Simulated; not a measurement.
Coupled-cluster diagnostics for diborane 1,2-di Et (C4H14B2).

Geometry of the singlet (B3LYP-D4/def2-SVP):

```tsv
atom	x (Å)	y (Å)	z (Å)
B1	0.956	0.877	-0.167
B2	-0.187	0.542	1.186
C3	0.983	0.044	-1.515
C4	2.336	-0.644	-1.758
C5	-1.282	-0.604	1.140
C6	-2.715	-0.054	1.239
H7	1.733	1.784	0.012
H8	1.038	0.098	0.917
H9	-0.089	1.262	2.150
H10	-0.253	1.351	0.123
H11	0.172	-0.703	-1.554
H12	0.784	0.748	-2.345
H13	2.358	-1.180	-2.721
H14	2.560	-1.382	-0.969
H15	3.163	0.084	-1.765
H16	-1.186	-1.231	0.238
H17	-1.097	-1.278	1.998
H18	-2.854	0.549	2.152
H19	-3.465	-0.861	1.257
H20	-2.956	0.597	0.382
```

Correlated methods freeze 6 core orbitals. Another isomer (singlet) lies 0.95 eV lower at PBE0-D4/def2-TZVP; other spin states weren't run for this one.

Estimate the CCSD(T) correlation energy, the shares of MP2 and (T), T1 and the reference's ⟨S²⟩ for: charge 0, singlet, own geometry in def2-SVP; and the rough time on 4 threads of Intel Xeon on a shared host.


```tsv
state	basis	correlation (eV)	MP2 share (%)	(T) share (%)	T1	⟨S²⟩ (pure)	wall time
charge 0, singlet, own geometry	def2-SVP	-24.690	87.1	2.9	0.008	0.00 (0.00)	26 s
```
Customary marks for T1 are 0.02 (closed shells), 0.045 (open shells) and about 0.05 (3d metals). T1 stays under 0.02 throughout.
